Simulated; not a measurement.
Computed with an electronic-structure code on PBE0-D4/def2-TZVP structures; ΔE is electronic, products minus reactants. CBS: MP2 limit from def2 TZ/QZ plus the TZ coupled-cluster correction, frozen cores. DFT in def2-TZVPP. One conformer a species, not always the lowest.

Reaction (formal exchange of groups at a C–C bond): `CC1COC(=O)O1` + `N=C(N)[SiH3]` → `C[SiH2]C(=N)N` + `O=C1OCCO1`

| level | ΔE (kJ/mol) |
| --- | --- |
| ωB97M-V | -29.5 |
| CCSD/CBS(def2) | -27.5 |

(1) What does CCSD(T)/CBS give? (Estimate.)

Largest T1 diagnostic among the species: 0.014.

## Answers

(1) Computed: -27.5 kJ/mol. The listed levels differ from it by -2.0, 0.0 kJ/mol.

CCSD(T)/CBS has its own doubt, a few kJ/mol and more with outer-core shells, so smaller differences from it don't rank the levels.

Wall-clock times of runs on species here: CCSD(T)/def2-TZVPP single point (4 runs), 11 s to 3.7 min each. They ran on 2 to 4 threads of various AMD EPYC and Arm Neoverse processors, plus one NVIDIA H100 GPU for one of the runs. Shared hosts and GPUs; development build.
